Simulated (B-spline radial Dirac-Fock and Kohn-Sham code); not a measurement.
# Ds⁷²⁺: scattering cross sections and density moments

System: darmstadtium as Ds⁷²⁺ in the configuration [Kr] 4d2 (predicted ground configuration).

Model: Dirac-Fock densities. Program: an atomic code on a B-spline grid.

- Sum of ⟨r⟩: 4.673 bohr
- Sum of ⟨r²⟩: 0.8956 bohr²
- Sum of ⟨1/r⟩: 948.38 per bohr
- Langevin diamagnetic susceptibility: -0.709 × 10⁻⁶ cm³/mol
- Lamb shielding (α²/3)Σ⟨1/r⟩: 16830 ppm

Coherent scattering is the Thomson cross section weighted by f₀², without anomalous dispersion; incoherent scattering is Klein-Nishina weighted by S. The Lamb formula is the non-relativistic shielding expression. Electron correlation is left out. A dash stands where the photon energy is too low for the impulse approximation behind that column.

```csv
hν (keV),coherent (b),incoherent (b),incoherent per electron (b)
1,959.5,–,–
2,956.3,–,–
10,862.8,–,–
17.4793,714.1,–,–
20,662.4,–,–
30,486.3,5.388,0.142
200,36.90,11.95,0.314
500,7.539,10.00,0.263
```

Incoherent scattering overtakes coherent scattering between 200 and 500 keV.

Values without a named source are computed, but for edge energies of neutral atoms, which are taken from tables.
